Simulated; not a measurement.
Final energies of WH4 in kcal/mol relative to the state "triplet", each level at its own relaxed geometry (unnamed code in def2-TZVP with def2 ECPs; no orbitals frozen; open shells unrestricted; singlets unrestricted at PBE, unrestricted at r2SCAN, unrestricted at B3LYP (VWN5), unrestricted at PBE0, unrestricted at CCSD(T)). A star marks a level that ends at another structure (bonds, symmetry or shape) than CCSD(T). These are local relaxations, not a global search.

A dagger marks a broken-symmetry M_S = 0 solution, which mixes the singlet with higher spin states; where it is the zero, the whole column rests on it.

The multiplicity alone is fixed; the levels may sit in different spatial states of the open shells.

CCSD(T) started from a stationary point reached with PBE0/def2-TZVP with def2 ECPs, and so inherits that basin.

The structure taken as zero, at CCSD(T)/def2-TZVP with def2 ECPs:

```xyz
5

W      0.0000     0.0000     0.0000
H      1.6449    -0.0089     0.4746
H     -0.3292     1.4244    -0.8909
H     -0.9957    -0.0454     1.3919
H     -0.3199    -1.3700    -0.9754
```
Charge 0, spin multiplicity 3.

```json
[
 {"state": "triplet", "ends at CCSD(T) as": "bonds of the start, tetrahedral (Td)", "PBE": "0.0", "r2SCAN": "0.0", "B3LYP (VWN5)": "0.0", "PBE0": "0.0", "CCSD(T)": "0.0"},
 {"state": "singlet", "ends at CCSD(T) as": "bonds of the start, tetrahedral (D2d)", "PBE": "17.4*†", "r2SCAN": "19.5*†", "B3LYP (VWN5)": "9.4†", "PBE0": "10.7†", "CCSD(T)": "7.9†"}
]
```

* singlet, PBE: same bonds, four-coordinate with largest angles of 120° and 118° (Cs); against CCSD(T): sorted bond angles differing by up to 36°.
* singlet, r2SCAN: same bonds, four-coordinate with largest angles of 121° and 117° (Cs); against CCSD(T): H–W 1.66/1.70/1.72 against 1.71 Å; sorted bond angles differing by up to 37°.

Frozen orbitals beyond the core potentials: 0. Spin–orbit coupling is left out, which matters for heavy atoms.
singlet at CCSD(T): With <S²> = 1.00 for the reference, this M_S = 0 solution mixes singlet and triplet and is not a pure singlet.
